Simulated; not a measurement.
Species: CH$_{8}$BN$_{2}$O, charge 1, multiplicity 1. It need not be the lowest isomer of its formula. 
Geometry from a B3LYP-D3(BJ)/def2-TZVP optimisation:
SMILES: COB(N)[NH3+]
```xyz
13

C      2.0367    -0.0984     0.1157
O      0.7019    -0.6458     0.1309
B     -0.3947     0.0919    -0.0333
N     -0.5747     1.4468    -0.2437
N     -1.6806    -0.8206     0.0386
H      2.1495     0.6283     0.9201
H      2.2374     0.3651    -0.8501
H      2.7196    -0.9270     0.2729
H      0.2030     2.0864    -0.3002
H     -1.4626     1.9084    -0.3564
H     -2.3089    -0.5591     0.8015
H     -2.2282    -0.8009    -0.8244
H     -1.3844    -1.7868     0.1970
```
Charge +1, spin multiplicity 1.

Total electronic energies in hartree. Cores are frozen in the correlated levels unless marked. Spin-orbit coupling is left out. Non-relativistic. Basis-set limits of correlation are two-point, X^-3; Hartree-Fock from the larger set.

```csv
level,program,energy (Eh)
HF/STO-3G,unnamed code,-247.74574
HF/cc-pVDZ,unnamed code,-250.90090
HF/cc-pwCVTZ,unnamed code,-250.98350
RI-HF/cc-pVTZ,unnamed code,-250.98170
PBE-D4/def2-TZVPD,unnamed code + dftd4,-252.17487
BLYP/def2-TZVPD,unnamed code,-252.39585
r2SCAN-D4/def2-TZVPD,unnamed code + dftd4,-252.34410
PBE0/def2-TZVP,unnamed code,-252.18998
r2SCAN0-D4/def2-TZVPD,unnamed code + dftd4,-252.31542
B2GP-PLYP-D3(BJ)/def2-TZVPD,unnamed code + dftd3,-252.23674
CCSD/STO-3G,unnamed code,-248.04481
CCSD/6-31G,unnamed code,-251.29947
CCSD(T)/cc-pVQZ,unnamed code,-252.06399
CCSD(T) with core electrons/cc-pwCVTZ,unnamed code,-252.25195
"CCSD(T)/CBS(cc-pVTZ,cc-pVQZ)",unnamed code,-252.1071
```

Totals of different functionals don't rank their quality; only differences between species are comparable.
